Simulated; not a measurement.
Consider the cleavage of the Ge–Sn bond: `[SnH3][GeH]1[CH2][O]1` + H–F → `[F][GeH]1[CH2][O]1` + `[SnH4]`.

Gas-phase electronic energies from the program, PBE0-D4/def2-TZVP geometries. CCSD(T)/CBS is the MP2 limit (def2-TZVPP, def2-QZVPP) plus CCSD(T) − MP2 in def2-TZVPP, frozen cores. This one scheme is used for every species. DFT in def2-TZVPP. B3LYP here is the variant with VWN-RPA as its local correlation; programs differ in this. HSE06 is defined as in plane-wave codes. def2 core potentials past Kr. For Ge, Sn outer-core shells are correlated without core-valence functions, which leaves a few kJ/mol of doubt a bond. Scalar relativity is left out up to krypton.

```
             level  ΔE (kcal/mol)  difference from CCSD(T)/CBS
       LDA (SPW92)            2.5                         -1.1
            PBE-D4            2.8                         -0.8
         revPBE-D4            2.4                         -1.2
           BLYP-D4            0.6                         -3.0
         r2SCAN-D4           -0.1                         -3.7
            B97M-V           -5.1                         -8.7
           PBE0-D4            2.8                         -0.8
          B3LYP-D4            0.7                         -2.9
        r2SCAN0-D4            0.8                         -2.8
          HSE06-D4            2.9                         -0.7
          BHLYP-D4           -0.1                         -3.7
      CAM-B3LYP-D4           -2.0                         -5.6
           ωB97X-V           -2.2                         -5.8
            B2PLYP           -0.6                         -4.2
               PBE            1.6                         -2.0
            revPBE            1.2                         -2.4
              BLYP           -1.4                         -5.0
            r2SCAN           -0.5                         -4.1
              PBE0            1.7                         -1.9
             B3LYP           -1.1                         -4.7
           r2SCANh           -0.1                         -3.7
           r2SCAN0            0.4                         -3.2
             HSE06            1.8                         -1.8
             BHLYP           -2.4                         -6.0
           LC-ωPBE           -2.2                         -5.8
RPA@PBE/def2-TZVPP           -0.7                         -4.3
       HF/def2-SVP           -6.1                         -9.7
      MP2/def2-SVP           -2.3                         -5.9
     CCSD/def2-SVP           -2.9                         -6.5
  CCSD(T)/def2-SVP           -2.4                         -6.0
     HF/def2-TZVPP           -6.3                         -9.9
    MP2/def2-TZVPP            2.2                         -1.4
SCS-MP2/def2-TZVPP           -0.5                         -4.1
   CCSD/def2-TZVPP           -0.4                         -4.0
CCSD(T)/def2-TZVPP            0.4                         -3.2
     HF/def2-QZVPP           -6.8                        -10.4
    MP2/def2-QZVPP            3.8                          0.2
SCS-MP2/def2-QZVPP            0.9                         -2.7
      HF/CBS(def2)           -6.9                        -10.5
     MP2/CBS(def2)            5.4                          1.8
       CCSD(T)/CBS            3.6                            0
```

Largest T1 diagnostic among the species: 0.015.

In def2-TZVPP, CCSD(T) changes the Hartree–Fock value by +6.8 kcal/mol (the triples alone add +0.8 kcal/mol) and MP2 changes it by +8.5 kcal/mol. At CCSD(T), def2-SVP lies −6.0 kcal/mol from the extrapolated value and def2-TZVPP −3.2 kcal/mol. From r2SCAN to r2SCAN0 (25 % exact exchange), in def2-TZVPP and without D4, ΔE moves by +0.8 kcal/mol.

CCSD(T)/CBS has its own doubt, a few kJ/mol and more with outer-core shells, so smaller differences from it don't rank the levels.

Wall-clock times of runs on species here (2 to 10 atoms): BLYP-D4/def2-TZVPP single point (4 runs), 0.15 to 2 s each; BHLYP-D4/def2-TZVPP single point (4 runs), 0.2 to 3.2 s each; B3LYP-D4/def2-TZVPP single point (4 runs), 0.25 to 4.5 s each; CCSD(T)/def2-SVP single point (4 runs), 0.15 to 10 s each; PBE0-D4/def2-TZVP relaxation (4 runs), 0.76 to 60 s each; PBE0-D4/def2-TZVP vibrational analysis (4 runs), 1.2 s to 2.5 min each. They ran on 2 to 4 threads of various AMD EPYC and Arm Neoverse processors (where recorded). Some hosts were shared, and the program was a development build.
